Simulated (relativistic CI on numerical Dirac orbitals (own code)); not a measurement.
Calculated at this level of theory: Dirac-Coulomb-Breit CI, orbitals from a KLI potential per configuration, model QED (radiative potential, 1s self-energy scaled to tabulated hydrogen-like ionisation energies), unscaled Slater integrals (own radial code, finite nucleus).

The strongest absorption lines from the ground level of an ion, among the configurations computed and to levels below about 421 eV (vacuum wavelength in nm, gf): 2.9463 (0.062), 2.9839 (1), 2.9856 (0.96), 2.9943 (0.096), 3.0104 (0.19), 3.0150 (0.74), 3.0227 (0.11), 3.0455 (0.057).

Question: Which ion is it?
A. Cf⁴⁹⁺
B. Lr⁵⁴⁺
C. Lr⁵²⁺
D. Hs⁵⁹⁺

Answer: B. Lr⁵⁴⁺ has 49 electrons and the ground level 4s2 4p6 4d10 4f3 4I°_9/2; the strongest line goes to 4s2 4p6 4d9 4f4 4I_9/2. The pattern of lines fixes the number of electrons, and along that sequence the line energies rise steadily with the charge (about as its square where n changes within one kind of shell, about linearly where n is kept but much faster in heavy ions where fine structure, which grows about as Z⁴, sets the gap, and irregularly where shells cross), which fixes Z. Configurations outside the model, such as inner-shell arrays, can give stronger lines. At this charge energies of transitions that change n are usually good to better than 1 %, and those within a shell (Δn = 0) to a few per cent.

LS names give the leading component of a level, which can be under half, so a name can repeat, a term be missing and a line seem to break the LS rules.

Cost: the calculation behind this took 2.3 s of wall time on one thread (processor not recorded).
